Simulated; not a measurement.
AlBr2 (SMILES [Br][Al+][Br]), charge +1, singlet, geometry from GFN2-xTB (such geometries of metal compounds can be far from the true shape).

Input for the program:
Input:
```yaml
crystal:
  periodic: [false, false, false]
  atoms:
    - {symbol: Al, position_ang: [0.00000000, 0.00000000, 0.00000000]}
    - {symbol: Br, position_ang: [-0.00000000, -0.00000000, -2.20949008]}
    - {symbol: Br, position_ang: [0.00000000, 0.00000000, 2.20949008]}
basis:
  gaussian:
    orbitals: 6-31G__.json
hamiltonian:
  xc: r2scan
total_charge: 1
```
The basis file holds 6-31G** in the JSON format of the Basis Set Exchange.

Task: What does this run give for the number of basis functions, total energy?

Result: 
| Item | Result |
|---|---|
| number of basis functions | 89 |
| total energy | -5389.8659 Eh |
